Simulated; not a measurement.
`BB(C)F` + CH₃OH → `BB(F)OC` + CH₄  (ligand exchange at a B–C bond)

Program: an electronic-structure code. Geometries: PBE0-D4/def2-TZVP. ΔE: electronic, gas phase. CCSD(T)/CBS is the MP2 limit (def2-TZVPP, def2-QZVPP) plus CCSD(T) − MP2 in def2-TZVPP, frozen cores. This one scheme is used for every species. DFT in def2-TZVPP. B3LYP here is the variant with VWN-RPA as its local correlation; programs differ in this. HSE06 is defined as in plane-wave codes. One conformer a species, not always the lowest.

```
             level  ΔE (kJ/mol)  difference from CCSD(T)/CBS
         revPBE-D4       -137.9                          5.8
           BLYP-D4       -146.1                         -2.4
         r2SCAN-D4       -145.8                         -2.1
           PBE0-D4       -139.6                          4.1
          B3LYP-D4       -146.5                         -2.8
        r2SCANh-D4       -145.5                         -1.8
        r2SCAN0-D4       -145.3                         -1.6
          HSE06-D4       -139.5                          4.2
          BHLYP-D4       -148.8                         -5.1
      CAM-B3LYP-D4       -148.7                         -5.0
           ωB97X-V       -142.8                          0.9
           ωB97M-V       -143.9                         -0.2
            B2PLYP       -147.0                         -3.3
          PBE-QIDH       -143.5                          0.2
               PBE       -137.3                          6.4
            revPBE       -133.6                         10.1
              BLYP       -142.9                          0.8
            r2SCAN       -145.3                         -1.6
              PBE0       -138.2                          5.5
             B3LYP       -144.1                         -0.4
           r2SCANh       -145.0                         -1.3
           r2SCAN0       -144.7                         -1.0
             HSE06       -138.2                          5.5
             BHLYP       -146.9                         -3.2
RPA@PBE/def2-TZVPP       -146.1                         -2.4
       HF/def2-SVP       -154.8                        -11.1
      MP2/def2-SVP       -163.1                        -19.4
     CCSD/def2-SVP       -159.5                        -15.8
  CCSD(T)/def2-SVP       -161.5                        -17.8
     HF/def2-TZVPP       -148.4                         -4.7
    MP2/def2-TZVPP       -148.3                         -4.6
SCS-MP2/def2-TZVPP       -148.3                         -4.6
   CCSD/def2-TZVPP       -145.8                         -2.1
CCSD(T)/def2-TZVPP       -146.9                         -3.2
     HF/def2-QZVPP       -148.6                         -4.9
    MP2/def2-QZVPP       -146.6                         -2.9
SCS-MP2/def2-QZVPP       -146.6                         -2.9
      HF/CBS(def2)       -148.6                         -4.9
     MP2/CBS(def2)       -145.1                         -1.4
    CCSD/CBS(def2)       -142.6                          1.1
       CCSD(T)/CBS       -143.7                            0
```

Largest T1 diagnostic among the species: 0.013.

From BLYP to BHLYP (50 % exact exchange), in def2-TZVPP and without D4, ΔE moves by −4.0 kJ/mol. At CCSD(T), def2-SVP lies −17.8 kJ/mol from the extrapolated value and def2-TZVPP −3.2 kJ/mol.

CCSD(T)/CBS has its own doubt, a few kJ/mol and more with outer-core shells, so smaller differences from it don't rank the levels.

Wall-clock times of runs on species here (5 to 10 atoms): BLYP-D4/def2-TZVPP single point (4 runs), 0.25 to 2.7 s each; BHLYP-D4/def2-TZVPP single point (4 runs), 0.25 to 3.6 s each; B3LYP-D4/def2-TZVPP single point (4 runs), 0.4 to 5.5 s each; wB97X-V/def2-TZVPP single point (4 runs), 0.75 to 10 s each; PBE0-D4/def2-TZVP relaxation (4 runs), 0.85 to 74 s each; PBE0-D4/def2-TZVP vibrational analysis (4 runs), 1.7 s to 2.7 min each. They ran on 2 threads of AMD EPYC 7B13 or Arm Neoverse V1 (where recorded). Some hosts were shared, and the program was a development build.
